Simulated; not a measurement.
Q: All-electron atom: Pu12+ in [Hg] 6p2. Calculated with a radial shooting solver on a logarithmic mesh with Libxc functionals: scalar-relativistic Kohn-Sham, PBE, spin-unpolarised, spherical densities, point nucleus. Some entries of the table are withheld. Estimate them.

orbital,occ.,eigenvalue (Ry),<r^2> (bohr^2),<1/r> (bohr^-1)
1s,2,-9011.977,0.0002455,(1)
2s,2,-1711.031,0.003660,30.17
2p,6,-1411.808,0.003317,24.83
3s,2,-446.2164,0.02345,11.09
3p,6,-363.6505,0.02539,9.598
3d,10,-294.7387,0.02119,8.882
4s,2,(2),0.1076,4.849
4p,6,-99.16885,0.1264,4.237
4d,10,-72.98778,0.1374,3.829
4f,14,-45.56776,0.1345,3.491
5s,2,-39.41034,0.4485,2.219
5p,6,-30.85420,0.5638,1.921
5d,10,-21.98232,0.7386,1.637
6s,2,-16.19921,1.705,1.085
5f,0,-13.42705,1.155,1.273
6p,2,-13.41453,2.188,0.9439
7s,0,-8.88193,5.012,0.6311

A: 
(1) 1s <1/r> (bohr^-1): 128.1
(2) 4s eigenvalue (Ry): -126.1189

Time and hardware: the calculation behind this needed 0.25 s (wall time) on one thread (processor not recorded).
